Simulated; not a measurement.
Md+, 100 electrons, occupied as [Rn] 5f13 7s1.

Calculated with a radial shooting solver on a logarithmic mesh with Libxc functionals: Dirac Kohn-Sham, Slater X-alpha with alpha = 0.815, spin-unpolarised, spherical densities, point nucleus; open shells fill j = l - 1/2 first.

Energy parts (eV):
total: -978267.12
kinetic: 1278959.34
electron-nucleus: -2598987.55
Hartree: 359922.83
exchange: -18161.74

Orbitals (lengths in bohr, moments of r in powers of bohr; <r^-3> diverges for s and p1/2):
orbital  occ.  eigenvalue (eV)  <r^-3>      <r>  small-component weight
1s1/2       2        -146426.0       -  0.01177                1.60e-01
2s1/2       2        -28412.58       -  0.04849                3.85e-02
2p1/2       2        -27478.89       -  0.03870                3.86e-02
2p3/2       4        -21287.39   50030  0.05025                3.12e-02
3s1/2       2        -7391.782       -   0.1270                1.34e-02
3p1/2       2        -6967.566       -   0.1186                1.33e-02
3p3/2       4        -5504.249   12960   0.1392                1.11e-02
3d3/2       4        -4860.663    2332   0.1193                1.10e-02
3d5/2       6        -4581.782    1688   0.1252                1.05e-02
4s1/2       2        -1988.631       -   0.2736                5.04e-03
4p1/2       2        -1792.257       -   0.2704                4.94e-03
4p3/2       4        -1392.119    3608   0.3096                4.09e-03
4d3/2       4        -1088.908   622.8   0.3027                3.87e-03
4d5/2       6        -1018.263   436.8   0.3138                3.68e-03
4f5/2       6        -617.8284   114.2   0.2957                3.34e-03
4f7/2       8        -597.9961   105.4   0.3009                3.26e-03
5s1/2       2        -464.5424       -   0.5538                1.78e-03
5p1/2       2        -382.9495       -   0.5698                1.67e-03
5p3/2       4        -277.7433   941.2   0.6522                1.34e-03
5d3/2       4        -160.0609   139.9   0.7104                1.12e-03
5d5/2       6        -144.5574   95.92   0.7384                1.04e-03
5f5/2       6         -15.2593   13.63    1.043                5.69e-04
5f7/2       7         -13.0229   12.07    1.084                5.37e-04
6s1/2       2         -70.2888       -    1.222                4.28e-04
6p1/2       2         -45.9395       -    1.362                3.41e-04
6p3/2       4         -29.9091   130.3    1.650                2.28e-04
7s1/2       1          -9.9246       -    3.366                5.15e-05

The highest occupied level is 7s1/2 at -9.925 eV. Summed over all electrons, <r^2> = 63.89 bohr^2, which gives a Langevin (diamagnetic) susceptibility term of -50.6 x 10^-6 cm^3/mol.

Cost: the run behind this took 0.23 s (wall time) on one thread (processor not recorded).
